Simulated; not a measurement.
Calculated with an electronic-structure code (gas phase, PBE0-D4/def2-TZVP geometries, no zero-point term in ΔE). CBS: MP2 limit from def2 TZ/QZ plus the TZ coupled-cluster correction, frozen cores. Functionals use def2-TZVPP. One conformer a species, not always the lowest. Close contacts that the SMILES don't draw, and that count in the energies: H···Al 1.99 Å in `B[NH][AlH][Cl]`.

Consider the redistribution: `B[NH][AlH][Cl]` + `CN(C)[SiH3]` → `BN(C)C` + `[SiH3][NH][AlH][Cl]`.

CCSD(T)/CBS gives -49.3 kJ/mol.

**Question.** Another level gave -46.4 kJ/mol. Which?
A. revPBE-D4/def2-TZVPP
B. BHLYP-D4/def2-TZVPP
C. ωB97M-V/def2-TZVPP
D. HF/def2-TZVPP

**Answer.** C. ωB97M-V -46.4, BHLYP-D4 -53.3, revPBE-D4 -41.8, HF/def2-TZVPP -59.5 kJ/mol.

Largest T1 diagnostic among the species: 0.012.

In def2-TZVPP, CCSD(T) changes the Hartree–Fock value by +9.1 kJ/mol (the triples alone add +1.3 kJ/mol) and MP2 changes it by +9.0 kJ/mol. Leaving LDA and LC-ωPBE aside and taking each functional with its dispersion term where it has one, the values spread over 11.5 kJ/mol, from BHLYP-D4 to revPBE-D4. LDA lies +4.7 kJ/mol from PBE without D4. At CCSD(T), def2-SVP lies +5.7 kJ/mol from the extrapolated value and def2-TZVPP −1.2 kJ/mol.

CCSD(T)/CBS has its own doubt, a few kJ/mol and more with outer-core shells, so smaller differences from it don't rank the levels.

Wall times of runs on species here (8 to 13 atoms): revPBE-D4/def2-TZVPP single point (4 runs), 1.2 to 4.9 s each; PBE0-D4/def2-TZVP vibrational analysis (4 runs), 60 s to 5 min each. They ran on 2 to 4 threads of various Arm Neoverse and Intel Xeon processors (where recorded). Some hosts were shared, and the program was a development build.
